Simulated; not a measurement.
Stretching the Si5–H6 bond in BH5OSi (SMILES BO[SiH3]) (multiplicity 1 held, fragments rigid). Energies count from the point at 1.477 Å.
Geometry at that point (charge 0, multiplicity 1):
```json
[
 {"atom": "B", "x (Å)": "-0.3553", "y (Å)": "0.1677", "z (Å)": "1.7461"},
 {"atom": "H", "x (Å)": "-1.1220", "y (Å)": "0.7228", "z (Å)": "2.4744"},
 {"atom": "H", "x (Å)": "0.5157", "y (Å)": "-0.5422", "z (Å)": "2.1656"},
 {"atom": "O", "x (Å)": "-0.4893", "y (Å)": "0.3573", "z (Å)": "0.4177"},
 {"atom": "Si", "x (Å)": "0.3307", "y (Å)": "-0.2012", "z (Å)": "-0.9148"},
 {"atom": "H", "x (Å)": "0.8626", "y (Å)": "0.9682", "z (Å)": "-1.6432"},
 {"atom": "H", "x (Å)": "-0.6298", "y (Å)": "-0.9343", "z (Å)": "-1.7642"},
 {"atom": "H", "x (Å)": "1.4354", "y (Å)": "-1.0943", "z (Å)": "-0.4978"}
]
```

R- and RO- levels are restricted; in cc, def2 and unpolarised 6-31G sets they are followed outwards from rest. Active spaces are followed from a long bond inwards. Levels need not reach the same state.

Frozen-core correlation.

Run with an electronic-structure code (Gaussian basis) for Hartree–Fock, density functionals and correlated methods. Values without a source in brackets are computed.

R-PBE/cc-pV(T+d)Z gives 503.2 kJ/mol for the energy at R = 4.726 Å.

Question: How do the other levels lie against it? Give each less PBE: R-r2SCAN/cc-pV(T+d)Z, R-B3LYP/cc-pV(T+d)Z, R-wB97X-V/cc-pV(T+d)Z, R-MP2/cc-pV(T+d)Z, R-CCSD(T)/cc-pV(T+d)Z, SC-NEVPT2 on CASSCF(2,2)/cc-pV(T+d)Z, FIC-MRCISD+Q on CASSCF(2,2)/cc-pV(T+d)Z.

Answer: R-r2SCAN/cc-pV(T+d)Z 39.4; R-B3LYP/cc-pV(T+d)Z 49.7; R-wB97X-V/cc-pV(T+d)Z 168.0; R-MP2/cc-pV(T+d)Z 46.7; R-CCSD(T)/cc-pV(T+d)Z -143.6; SC-NEVPT2 on CASSCF(2,2)/cc-pV(T+d)Z -111.9; FIC-MRCISD+Q on CASSCF(2,2)/cc-pV(T+d)Z -95.5 kJ/mol. 4 of 7 lie above PBE; the widest gap is to R-wB97X-V/cc-pV(T+d)Z. At this stretch R-CCSD(T) falls below both multireference levels, which is a failure of coupled cluster on a closed-shell reference and not the bond's true energy.

Doubts at one or more of the structures used: a restricted determinant that unrestricted orbitals would lower (R-PBE/cc-pV(T+d)Z, R-r2SCAN/cc-pV(T+d)Z, R-B3LYP/cc-pV(T+d)Z, R-wB97X-V/cc-pV(T+d)Z, R-MP2/cc-pV(T+d)Z, R-CCSD(T)/cc-pV(T+d)Z); other coupled-cluster roots lie near (R-CCSD(T)/cc-pV(T+d)Z); T1 above 0.05 (R-CCSD(T)/cc-pV(T+d)Z).

The program is a code for electronic structure.
